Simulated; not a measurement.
Results of a calculation; reference values are marked as such.
Species: U XCI. Configuration: [He]. Level of theory: scalar-relativistic Kohn-Sham, PBEsol, spin-polarised, spherical densities, finite nucleus; Fermi nuclear charge, rms radius 5.8571 fm (a radial shooting solver on a logarithmic mesh with Libxc functionals).

Radial electron density D(r) = 4 pi r^2 rho(r):

r (bohr)   D(r) (e/bohr)
0.0008699          15.41
0.001046           19.64
0.001257           24.86
0.001523           31.52
0.001831           39.17
0.0022             48.13
0.002645           58.32
0.003179           69.51
0.003852           81.73
0.00463            93.15
0.005566           103.1
0.00669            110.3
0.008042           113.2
0.009744           110.3
0.01171            101.1
0.01408            86.21
0.01692            67.37
0.0205             46.56
0.02465            28.71
0.02963            15.20
0.03561            6.700
0.0428             2.369
0.05186           0.6030
0.06234           0.1171
0.07494          0.01547
0.09007         0.001284

D(r) has 1 maximum, at r = 0.00811 bohr.

The calculation behind this needed 0.08 s on one thread (processor not recorded).
